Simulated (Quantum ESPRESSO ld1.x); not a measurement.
Input file for ld1.x (Quantum ESPRESSO 7.5):

```
 &input
    zed=101.0,
    iswitch=1,
    rel=2,
    dft='RXC-VWN',
    config='[Rn] 5f13 7s1',
    rel_dist='energy',
    lsmall=.true.,
    prefix='ld1',
    max_out_wfc=37,
    file_charge='ld1.rho',
 /
```

Output (excerpt):

```
     Program LD1 v.7.5 starts

     --------------------------- All-electron run ----------------------------

     dirac relativistic calculation

     atomic number is101.00
     dft =RXC-VWN   lsd =0 sic =0 latt =0  beta=0.20 tr2=1.0E-14
     Exchange-correlation= RXC-VWN
                           (   3   2   0   0   0   0   0)
     mesh =2153 r(mesh) =  99.57185 a.u. xmin = -8.00 dx = 0.00800
     1 Ry =  13.60569312 eV, c = 137.03599908

     n l j   nl                  e(Ry)          e(Ha)          e(eV)
     Spin orbit split results
     1 0 0.5 1S 1( 2.00)    -10658.6571     -5329.3286   -145018.4179
     2 0 0.5 2S 1( 2.00)     -2066.6209     -1033.3104    -28117.8093
     2 1 0.5 2P 1( 2.00)     -1997.2398      -998.6199    -27173.8322
     2 1 1.5 2P 1( 4.00)     -1551.7045      -775.8522    -21112.0146
     3 0 0.5 3S 1( 2.00)      -537.2460      -268.6230     -7309.6048
     3 1 0.5 3P 1( 2.00)      -506.0760      -253.0380     -6885.5149
     3 1 1.5 3P 1( 4.00)      -400.7364      -200.3682     -5452.2971
     4 0 0.5 4S 1( 2.00)      -144.1778       -72.0889     -1961.6391
     4 1 0.5 4P 1( 2.00)      -129.8135       -64.9068     -1766.2027
     4 1 1.5 4P 1( 4.00)      -101.0432       -50.5216     -1374.7624
     3 2 1.5 3D 1( 4.00)      -353.9897      -176.9949     -4816.2753
     3 2 2.5 3D 1( 6.00)      -333.8065      -166.9033     -4541.6693
     5 0 0.5 5S 1( 2.00)       -33.5834       -16.7917      -456.9248
     5 1 0.5 5P 1( 2.00)       -27.6311       -13.8155      -375.9397
     5 1 1.5 5P 1( 4.00)       -20.0629       -10.0315      -272.9701
     4 2 1.5 4D 1( 4.00)       -78.9875       -39.4937     -1074.6797
     4 2 2.5 4D 1( 6.00)       -73.8880       -36.9440     -1005.2968
     6 0 0.5 6S 1( 2.00)        -5.0270        -2.5135       -68.3964
     5 2 1.5 5D 1( 4.00)       -11.5113        -5.7556      -156.6192
     5 2 2.5 5D 1( 6.00)       -10.3927        -5.1964      -141.4001
     4 3 2.5 4F 1( 6.00)       -44.6611       -22.3305      -607.6450
     4 3 3.5 4F 1( 8.00)       -43.2292       -21.6146      -588.1632
     6 1 0.5 6P 1( 2.00)        -3.2661        -1.6330       -44.4370
     6 1 1.5 6P 1( 4.00)        -2.1329        -1.0664       -29.0194
     5 3 2.5 5F 1( 6.00)        -1.0073        -0.5037       -13.7051
     5 3 3.5 5F 1( 7.00)        -0.8494        -0.4247       -11.5568
     7 0 0.5 7S 1( 1.00)        -0.7327        -0.3664        -9.9693
     Averaged results
     1 0     1S 1( 2.00)    -10658.6571     -5329.3286   -145018.4179
     2 0     2S 1( 2.00)     -2066.6209     -1033.3104    -28117.8093
     2 1     2P 1( 6.00)     -1700.2162      -850.1081    -23132.6205
     3 0     3S 1( 2.00)      -537.2460      -268.6230     -7309.6048
     3 1     3P 1( 6.00)      -435.8496      -217.9248     -5930.0363
     4 0     4S 1( 2.00)      -144.1778       -72.0889     -1961.6391
     4 1     4P 1( 6.00)      -110.6333       -55.3166     -1505.2425
     3 2     3D 1(10.00)      -341.8798      -170.9399     -4651.5117
     5 0     5S 1( 2.00)       -33.5834       -16.7917      -456.9248
     5 1     5P 1( 6.00)       -22.5856       -11.2928      -307.2933
     4 2     4D 1(10.00)       -75.9278       -37.9639     -1033.0499
     6 0     6S 1( 2.00)        -5.0270        -2.5135       -68.3964
     5 2     5D 1(10.00)       -10.8401        -5.4201      -147.4877
     4 3     4F 1(14.00)       -43.8429       -21.9214      -596.5125
     6 1     6P 1( 6.00)        -2.5106        -1.2553       -34.1586
     5 3     5F 1(13.00)        -0.9171        -0.4585       -12.4775
     7 0     7S 1( 1.00)        -0.7327        -0.3664        -9.9693

     final scf error:  4.2E-15 reached in  37 iterations

     Etot =  -71485.934967 Ry,  -35742.967484 Ha, -972615.693778 eV

     Ekin =   92936.372319 Ry,   46468.186160 Ha, 1264463.761739 eV
     Encl = -189786.314432 Ry,  -94893.157216 Ha,-2582174.353112 eV
     Eh   =   26277.274953 Ry,   13138.637476 Ha,  357520.539117 eV
     Exc  =    -913.267807 Ry,    -456.633904 Ha,  -12425.641522 eV

     normalization and overlap integrals

     s(1S/1S) =  1.000000  <r> =   0.0118  <r2> =    0.0002  r(max) =   0.0068
     s(2S/2S) =  1.000000  <r> =   0.0488  <r2> =    0.0029  r(max) =   0.0418
     s(2P/2P) =  1.000000  <r> =   0.0390  <r2> =    0.0020  r(max) =   0.0299
     s(2P/2P) =  1.000000  <r> =   0.0505  <r2> =    0.0031  r(max) =   0.0392
     s(3S/3S) =  1.000000  <r> =   0.1277  <r2> =    0.0188  r(max) =   0.1192
     s(3P/3P) =  1.000000  <r> =   0.1193  <r2> =    0.0168  r(max) =   0.1100
     s(3P/3P) =  1.000000  <r> =   0.1398  <r2> =    0.0228  r(max) =   0.1291
     s(4S/4S) =  1.000000  <r> =   0.2752  <r2> =    0.0857  r(max) =   0.2631
     s(4P/4P) =  1.000000  <r> =   0.2722  <r2> =    0.0845  r(max) =   0.2589
     s(4P/4P) =  1.000000  <r> =   0.3112  <r2> =    0.1101  r(max) =   0.2967
     s(3D/3D) =  1.000000  <r> =   0.1198  <r2> =    0.0168  r(max) =   0.0992
     s(3D/3D) =  1.000000  <r> =   0.1257  <r2> =    0.0184  r(max) =   0.1040
     s(5S/5S) =  1.000000  <r> =   0.5572  <r2> =    0.3475  r(max) =   0.5363
     s(5P/5P) =  1.000000  <r> =   0.5736  <r2> =    0.3699  r(max) =   0.5449
     s(5P/5P) =  1.000000  <r> =   0.6558  <r2> =    0.4833  r(max) =   0.6193
     s(4D/4D) =  1.000000  <r> =   0.3043  <r2> =    0.1067  r(max) =   0.2828
     s(4D/4D) =  1.000000  <r> =   0.3154  <r2> =    0.1143  r(max) =   0.2943
     s(6S/6S) =  1.000000  <r> =   1.2342  <r2> =    1.7054  r(max) =   1.1195
     s(5D/5D) =  1.000000  <r> =   0.7148  <r2> =    0.5807  r(max) =   0.6550
     s(5D/5D) =  1.000000  <r> =   0.7429  <r2> =    0.6275  r(max) =   0.6763
     s(4F/4F) =  1.000000  <r> =   0.2973  <r2> =    0.1026  r(max) =   0.2448
     s(4F/4F) =  1.000000  <r> =   0.3026  <r2> =    0.1062  r(max) =   0.2488
     s(6P/6P) =  1.000000  <r> =   1.3787  <r2> =    2.1453  r(max) =   1.2127
     s(6P/6P) =  1.000000  <r> =   1.6732  <r2> =    3.1715  r(max) =   1.4461
     s(5F/5F) =  1.000000  <r> =   1.0655  <r2> =    1.4102  r(max) =   0.8000
     s(5F/5F) =  1.000000  <r> =   1.1113  <r2> =    1.5518  r(max) =   0.8129
     s(7S/7S) =  1.000000  <r> =   3.4208  <r2> =   13.1456  r(max) =   2.9709

     ------------------------ End of All-electron run ------------------------
```

Run on one thread of a shared host, so times are rough (Intel(R) Xeon(R) Processor @ 2.60GHz): 0.97 s of CPU time, 1 s wall, 37 iterations on 2153 mesh points.
